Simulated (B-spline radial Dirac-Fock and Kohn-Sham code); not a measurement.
Model: relaxed Dirac-Fock hole states (ΔSCF) with Breit and QED corrections and a finite nucleus. Program: a radial B-spline solver. Correlation energy is missing from these numbers.

**Question.** Identify the element and charge state from the binding energies below (tabulated ground configuration; the least bound level is included).

| level | binding energy (eV) |
| --- | --- |
| 1s | 103197.9 |
| 2p3/2 | 17100.2 |
| 3s | 6680.6 |
| 3p1/2 | 6352.9 |
| 3p3/2 | 5679.4 |
| 4s | 2946.6 |
| 4d | 2333.6 |

**Answer.** Fr⁴⁴⁺: Z = 87 with 43 electrons, [Kr] 4d7. The hydrogen-like estimate √(E/Ry) = 87.1 for the K level lies 0.1 above Z (screening lowers it, relativity raises it); the outermost level, at 2333.6 eV, fixes the charge.

**Question.** Identify the element and charge state from the binding energies below (tabulated ground configuration; the least bound level is included).

```
level  binding energy (eV)
    K              36134.7
   L1               7945.0
   L2               7645.9
   L3               7337.6
```

**Answer.** I⁴³⁺: Z = 53 with 10 electrons, [He] 2s2 2p6. The hydrogen-like estimate √(E/Ry) = 51.5 for the K level lies 1.5 below Z (screening lowers it, relativity raises it); the outermost level, at 7337.6 eV, fixes the charge.

**Question.** Identify the element and charge state from the binding energies below (tabulated ground configuration; the least bound level is included).

```
level  binding energy (eV)
   N5                999.9
   O1                500.6
   O2                422.8
   O3                344.2
   P2                113.1
   P3                96.45
 O6,7                89.35
```

**Answer.** Bk⁶⁺: Z = 97 with 91 electrons, [Rn] 5f5.

**Question.** Identify the element and charge state from the binding energies below (tabulated ground configuration; the least bound level is included).

```
level  binding energy (eV)
   2s               6627.1
2p1/2               6283.9
2p3/2               5960.7
   3s               2189.9
3p1/2               2048.5
3p3/2               1979.8
   3d               1748.5
```

**Answer.** Xe²⁹⁺: Z = 54 with 25 electrons, [Ar] 3d7.

**Question.** An atom or ion in its tabulated ground configuration has these computed binding energies (the last is its least bound level). Which is it?

```tsv
level	binding energy (eV)
1s	21551.4
2s	4338.2
2p1/2	4106.3
2p3/2	3997.7
3s	1664.7
3p	1582.8
```

**Answer.** Mo²⁹⁺: Z = 42 with 13 electrons, [Ne] 3s2 3p1. The hydrogen-like estimate √(E/Ry) = 39.8 for the K level lies 2.2 below Z (screening lowers it, relativity raises it); the outermost level, at 1582.8 eV, fixes the charge.
